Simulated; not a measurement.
Final energies of InF in kcal/mol relative to the state "singlet", each level at its own relaxed geometry (unnamed code in def2-TZVP with def2 ECPs; correlated levels with the program's default frozen cores; open shells unrestricted; singlets unrestricted at r2SCANh, unrestricted at CAM-B3LYP, restricted at MP2, restricted at CCSD(T)). Multiplicity 5 is not shown (unconverged, doubtful, dissociated or too high). These are local relaxations, not a global search.

The multiplicity alone is fixed; the levels may sit in different spatial states of the open shells.

CCSD(T) started from a stationary point reached with r2SCANh/def2-TZVP with def2 ECPs; MP2 started from a stationary point reached with r2SCANh/def2-TZVP with def2 ECPs, and so inherits that basin.

The structure taken as zero, at frozen-core CCSD(T)/def2-TZVP with def2 ECPs:

```xyz
2

In    -0.5310    -0.4322    -0.7207
F      0.5310     0.4322     0.7207
```
Charge 0, spin multiplicity 1.

```
state          ends at CCSD(T) as  r2SCANh  CAM-B3LYP   MP2  CCSD(T)
-------  ------------------------  -------  ---------  ----  -------
triplet  bonds of the start (C∞v)     83.6       89.9  88.9     87.2
singlet  bonds of the start (C∞v)      0.0        0.0   0.0      0.0
```

Frozen orbitals beyond the core potentials: 5. Spin–orbit coupling is left out, which matters for heavy atoms.
